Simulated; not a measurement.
CH$_{8}$F$_{2}$N$_{2}$Si$_{2}$, SMILES `N[Si@H](F)C[Si@@H](N)F`. The species carries charge 0 and has multiplicity 1. The geometry is a stationary point of PBE0-D4/def2-TZVP. It is one conformer, not always the lowest.

```xyz
15

N     0.502   -0.131   -2.023
Si   -0.949    0.233   -1.222
F    -1.085    1.792   -0.822
C    -1.081   -0.677    0.388
Si    0.410   -0.537    1.487
N     1.285    0.867    1.068
F    -0.097   -0.544    3.012
H     1.381    0.001   -1.546
H     0.589   -0.016   -3.019
H    -2.056   -0.043   -2.168
H    -1.264   -1.738    0.186
H    -1.953   -0.301    0.935
H     1.340   -1.685    1.385
H     0.795    1.723    0.854
H     2.183    1.055    1.483
```

(1) What is the dipole moment at PBE/def2-TZVPP? (Best estimate.)

(2) And with r2SCAN, B3LYP, ωB97M-V? (Best estimate.)

(3) Give the Mulliken charges with PBE, ωB97M-V, r2SCAN in def2-TZVPP. (Estimate.)

Answers

(1) The calculation gave: 2.02 D, with components (1.49, 0.08, -1.37) D in this frame, pointing from negative to positive charge.

(2) The program gave: r2SCAN 2.03 D, B3LYP 2.06 D, ωB97M-V 2.04 D.

(3) The program gave:
```csv
atom,PBE,ωB97M-V,r2SCAN
N1,-0.38,-0.37,-0.45
Si2,0.51,0.59,0.65
F3,-0.30,-0.34,-0.35
C4,-0.31,-0.44,-0.33
Si5,0.52,0.61,0.65
N6,-0.39,-0.39,-0.46
F7,-0.28,-0.31,-0.33
H8,0.15,0.13,0.16
H9,0.15,0.12,0.16
H10,-0.10,-0.05,-0.10
H11,0.10,0.13,0.08
H12,0.11,0.13,0.09
H13,-0.10,-0.06,-0.11
H14,0.16,0.14,0.17
H15,0.15,0.12,0.16
```

B3LYP here is the variant with VWN-RPA as its local correlation; programs differ in this.

Wall-clock times of runs on this molecule (15 atoms): wB97M-V/def2-TZVPP single point, 23 s; PBE0-D4/def2-TZVPP single point, 37 s; PBE0-D4/def2-TZVP relaxation, 2.7 min. They ran on one NVIDIA H100 GPU, with 2 threads of AMD EPYC 7R13. The hosts and some GPUs were shared, so the times are rough. The program was a development build.
